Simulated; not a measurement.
Exchange energies: the exact (Fock) value of the Kohn-Sham orbitals and density-functional approximations, in hartree. Species: Rb+ [Kr]; In3+ [Kr] 4d10; Si2+ [Ne] 3s2; Ca [Ar] 4s2. Calculated with a radial shooting solver on a logarithmic mesh with Libxc functionals: non-relativistic Kohn-Sham, LDA (Slater exchange, Perdew-Wang correlation), spin-polarised, spherical densities, point nucleus. Every spin shell is full or empty, so the densities are truly spherical. Functionals are evaluated on that one density, not self-consistently.

[
 {"functional": "exact", "Rb+": "-97.6457", "In3+": "-153.067", "Si2+": "-19.7002", "Ca": "-35.1351"},
 {"functional": "LDA", "Rb+": "-92.308", "In3+": "-145.53", "Si2+": "-18.065", "Ca": "-32.559"},
 {"functional": "B88", "Rb+": "-97.708", "In3+": "-153.07", "Si2+": "-19.720", "Ca": "-35.149"},
 {"functional": "PBEsol", "Rb+": "-95.206", "In3+": "-149.53", "Si2+": "-19.001", "Ca": "-33.999"},
 {"functional": "PW86", "Rb+": "-97.656", "In3+": "-152.73", "Si2+": "-19.840", "Ca": "-35.300"},
 {"functional": "G96", "Rb+": "-97.973", "In3+": "-153.57", "Si2+": "-19.730", "Ca": "-35.186"},
 {"functional": "EV93", "Rb+": "-97.588", "In3+": "-152.62", "Si2+": "-20.020", "Ca": "-35.451"},
 {"functional": "APBE", "Rb+": "-98.050", "In3+": "-153.50", "Si2+": "-19.849", "Ca": "-35.351"},
 {"functional": "MS2", "Rb+": "-97.215", "In3+": "-152.15", "Si2+": "-19.746", "Ca": "-35.140"},
 {"functional": "TASK", "Rb+": "-95.314", "In3+": "-149.66", "Si2+": "-19.102", "Ca": "-34.055"},
 {"functional": "MVS", "Rb+": "-97.695", "In3+": "-153.17", "Si2+": "-19.653", "Ca": "-35.061"}
]

Cost: 4 timed runs behind this took 0.1 to 0.18 s of wall time each, on one thread (processor not recorded).
